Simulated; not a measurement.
## What each rung costs, and what it gives

Saddle point of C$_{4}$H$_{12}$Si, singlet (C₄H₁₂Si (C[Si](C)(C)C) → C₃H₈Si (C=[Si](C)C) + CH₄; bonds formed: C2–H4; bonds broken: Si1–C2, C3–H4), PBE0-D4/def2-TZVP structure:

| atom | x (Å) | y (Å) | z (Å) |
| --- | --- | --- | --- |
| Si1 | -0.3199 | -0.1998 | -0.3115 |
| C2 | 1.5228 | 0.5808 | 0.6927 |
| C3 | 0.4368 | -0.7209 | -1.7954 |
| H4 | 1.3173 | 0.0185 | -0.5258 |
| C5 | -1.2942 | 1.3837 | -0.2742 |
| C6 | -0.7727 | -1.4325 | 1.0050 |
| H7 | 2.0385 | 1.4715 | 0.3280 |
| H8 | 0.8603 | 0.8949 | 1.5052 |
| H9 | 2.2378 | -0.1371 | 1.0976 |
| H10 | 0.7281 | -1.7551 | -1.9460 |
| H11 | 0.3898 | -0.1154 | -2.6942 |
| H12 | -1.4427 | 1.7733 | 0.7346 |
| H13 | -0.7991 | 2.1481 | -0.8772 |
| H14 | -2.2756 | 1.1976 | -0.7205 |
| H15 | -0.8968 | -0.9822 | 1.9917 |
| H16 | -0.0147 | -2.2162 | 1.0681 |
| H17 | -1.7159 | -1.9094 | 0.7218 |

Barriers are electronic and count from the start structure reached by relaxing down the imaginary mode.

Program: an electronic-structure code. Basis: as named in each row. Cores are frozen in the correlated methods. B3LYP uses VWN-RPA correlation. Extrapolation: Hartree–Fock as exp(−7.88 √X), correlation as X^−2.97.

Times are rough, for one single point on 8 threads of a shared host (Intel Xeon 6975P-C).

The estimate by CCSD(T) at an estimated basis limit (MP2 extrapolated from triple and quadruple zeta, plus CCSD(T) − MP2 in triple zeta) is 390.8 kJ/mol.

```json
{"method": "HF", "basis": "STO-3G", "time (s)": "under 1", "barrier (kJ/mol)": "797.9", "method less estimate": "407.1"}
{"method": "PBE-D4", "basis": "STO-3G", "time (s)": "under 1", "barrier (kJ/mol)": "605.9", "method less estimate": "215.1"}
{"method": "SPW92", "basis": "def2-SVP", "time (s)": "under 1", "barrier (kJ/mol)": "349.1", "method less estimate": "-41.6"}
{"method": "B3LYP-D4", "basis": "6-31G", "time (s)": "under 1", "barrier (kJ/mol)": "440.4", "method less estimate": "49.7"}
{"method": "PBE-D4", "basis": "def2-SVP", "time (s)": "under 1", "barrier (kJ/mol)": "364.6", "method less estimate": "-26.2"}
{"method": "PBE0-D4", "basis": "def2-SVP", "time (s)": "under 1", "barrier (kJ/mol)": "390.4", "method less estimate": "-0.3"}
{"method": "SPW92", "basis": "def2-TZVPP", "time (s)": "under 1", "barrier (kJ/mol)": "337.6", "method less estimate": "-53.2"}
{"method": "PBE-D4", "basis": "def2-TZVPP", "time (s)": "1", "barrier (kJ/mol)": "352.9", "method less estimate": "-37.8"}
{"method": "BLYP-D4", "basis": "def2-TZVPP", "time (s)": "1", "barrier (kJ/mol)": "364.2", "method less estimate": "-26.6"}
{"method": "B3LYP-D4", "basis": "def2-TZVPP", "time (s)": "1", "barrier (kJ/mol)": "383.3", "method less estimate": "-7.5"}
{"method": "BHLYP-D4", "basis": "def2-TZVPP", "time (s)": "1", "barrier (kJ/mol)": "411.4", "method less estimate": "20.6"}
{"method": "wB97M-V", "basis": "def2-SVP", "time (s)": "2", "barrier (kJ/mol)": "401.2", "method less estimate": "10.4"}
{"method": "PBE0-D4", "basis": "def2-TZVPP", "time (s)": "2", "barrier (kJ/mol)": "377.2", "method less estimate": "-13.6"}
{"method": "CAM-B3LYP-D4", "basis": "def2-TZVPP", "time (s)": "2", "barrier (kJ/mol)": "395.2", "method less estimate": "4.4"}
{"method": "r2SCAN-D4", "basis": "def2-TZVPP", "time (s)": "2", "barrier (kJ/mol)": "370.0", "method less estimate": "-20.8"}
{"method": "r2SCAN0-D4", "basis": "def2-TZVPP", "time (s)": "2", "barrier (kJ/mol)": "386.5", "method less estimate": "-4.3"}
{"method": "CCSD(T)", "basis": "def2-SVP", "time (s)": "2", "barrier (kJ/mol)": "422.2", "method less estimate": "31.5"}
{"method": "B2PLYP", "basis": "def2-TZVPP", "time (s)": "3", "barrier (kJ/mol)": "389.7", "method less estimate": "-1.0"}
{"method": "PBE-QIDH", "basis": "def2-TZVPP", "time (s)": "3", "barrier (kJ/mol)": "393.9", "method less estimate": "3.1"}
{"method": "B97M-V", "basis": "def2-TZVPP", "time (s)": "3", "barrier (kJ/mol)": "378.0", "method less estimate": "-12.8"}
{"method": "wB97X-V", "basis": "def2-TZVPP", "time (s)": "3", "barrier (kJ/mol)": "398.4", "method less estimate": "7.6"}
{"method": "wB97M-V", "basis": "def2-TZVPP", "time (s)": "3", "barrier (kJ/mol)": "389.2", "method less estimate": "-1.6"}
{"method": "RPA on PBE", "basis": "def2-TZVPP", "time (s)": "3", "barrier (kJ/mol)": "392.4", "method less estimate": "1.6"}
{"method": "MP2", "basis": "def2-QZVPP", "time (s)": "15", "barrier (kJ/mol)": "385.9", "method less estimate": "-4.9"}
{"method": "CCSD(T)", "basis": "def2-TZVPP", "time (s)": "66", "barrier (kJ/mol)": "395.1", "method less estimate": "4.4"}
```

All methods are single points on the PBE0-D4 structures.

T1 diagnostic: at most 0.012.
